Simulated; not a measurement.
Species: the americium ion Am+. Configuration: [Rn] 5f5 6d2 7s1 (not the ground configuration). Calculated with a radial shooting solver on a logarithmic mesh with Libxc functionals: scalar-relativistic Kohn-Sham, PBE, spin-unpolarised, spherical densities, point nucleus.

Normalised radial functions P(r) = r R(r), r in bohr:

r	6p
0.0006209	0.0012
0.0008483	0.0020
0.001168	0.0032
0.001596	0.0053
0.002198	0.0088
0.003003	0.0143
0.004135	0.0232
0.005649	0.0367
0.007779	0.0573
0.01063	0.0853
0.01464	0.1210
0.01999	0.1557
0.02754	0.1738
0.03762	0.1462
0.0518	0.0446
0.07077	-0.1128
0.09746	-0.2338
0.1332	-0.1619
0.1834	0.1275
0.2505	0.3333
0.345	0.1067
0.4713	-0.3668
0.649	-0.4296
0.8867	0.1524
1.221	0.7925
1.668	0.8881
2.297	0.5478
3.138	0.2069
4.322	0.0429
5.905	0.0045
8.131	0.0002
11.11	0.0000

6p: eigenvalue -34.139 eV, 4 radial nodes at r = 0.0570, 0.162, 0.370, 0.831 bohr, <r> = 1.68 bohr, 90 % of the charge inside 2.41 bohr.

Time and hardware: the calculation behind this took 0.23 s (wall time) on one thread (processor not recorded).
